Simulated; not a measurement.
Input file:

```yaml
crystal:
  periodic: [false, false, false]
  atoms:
    - { symbol: B, position_ang: [-0.014827, 0.425426, -0.343468] }
    - { symbol: F, position_ang: [0.053248, 0.104845, 2.161721] }
    - { symbol: O, position_ang: [1.178208, -0.168919, -0.629369] }
    - { symbol: H, position_ang: [1.111235, -1.080714, -0.9454] }
    - { symbol: O, position_ang: [-1.262799, -0.079231, -0.55846] }
    - { symbol: H, position_ang: [-1.280334, -0.995017, -0.869425] }
    - { symbol: H, position_ang: [0.038854, 1.554807, 0.054218] }
    - { symbol: H, position_ang: [0.085916, 0.965703, 1.817984] }
basis:
  gaussian: { orbitals: cc-pVDZ }
hamiltonian:
  xc: b3lyp
  dispersion: d4
relax:
  f_tol: 0.03
  max_steps: 50
```

Launched with:

```bash
$ dft run input.yaml --threads 2 --pin off --max-ram 3072MiB --backend cpu --events-out ev --progress --plain --runs-dir out
```

Hardware: 2 threads of Arm Neoverse V1, with other jobs on the host.

Question: Roughly how long does this run take, and how much memory?

Answer: 8.7 s, with a peak of 0.14 GiB, for 6 ionic steps.
